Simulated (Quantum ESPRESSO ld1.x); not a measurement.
Pu+, 93 electrons, occupied as [Rn] 5f6 7s1 (the NIST ground configuration). Calculated with ld1.x of Quantum ESPRESSO 7.5: scalar-relativistic Kohn-Sham, LDA (Slater exchange, VWN5 correlation), spin-polarised, spherical densities, point nucleus; open shells are filled with parallel spins first.

Normalised radial functions P(r) = r R(r), r in bohr:

r,6s down,5f up,7s down
0.003079,0.1238,0.0000,0.0413
0.00424,0.1328,0.0000,0.0443
0.005838,0.1311,0.0000,0.0438
0.00804,0.1114,0.0001,0.0372
0.01098,0.0675,0.0002,0.0225
0.01513,-0.0064,0.0006,-0.0021
0.02083,-0.1002,0.0018,-0.0335
0.02869,-0.1811,0.0053,-0.0605
0.03951,-0.1903,0.0148,-0.0635
0.05441,-0.0729,0.0381,-0.0242
0.07492,0.1434,0.0891,0.0480
0.1024,0.2797,0.1799,0.0933
0.141,0.1235,0.3127,0.0407
0.1941,-0.2581,0.4310,-0.0868
0.2673,-0.3552,0.4170,-0.1171
0.3681,0.1247,0.1659,0.0457
0.507,0.5599,-0.2839,0.1844
0.6926,0.1908,-0.7080,0.0427
0.9538,-0.6570,-0.9011,-0.2339
1.314,-1.0149,-0.8113,-0.2468
1.809,-0.7097,-0.5739,0.0832
2.491,-0.2765,-0.3360,0.4618
3.43,-0.0580,-0.1645,0.5931
4.687,-0.0061,-0.0656,0.4506
6.454,-0.0002,-0.0179,0.2057
8.888,0.0000,-0.0029,0.0504
12.24,0.0000,-0.0002,0.0056

6s down: eigenvalue -53.507 eV, 5 radial nodes at r = 0.0148, 0.0611, 0.157, 0.345, 0.746 bohr, <r> = 1.42 bohr, 90 % of the charge inside 2.03 bohr. 5f up: eigenvalue -9.295 eV, 1 radial node at r = 0.419 bohr, <r> = 1.40 bohr, 90 % of the charge inside 2.30 bohr. 7s down (empty): eigenvalue -8.425 eV, 6 radial nodes at r = 0.0148, 0.0611, 0.157, 0.343, 0.727, 1.70 bohr, <r> = 3.83 bohr, 90 % of the charge inside 5.55 bohr.

The run behind this needed 1.4 s on one thread (processor not recorded).
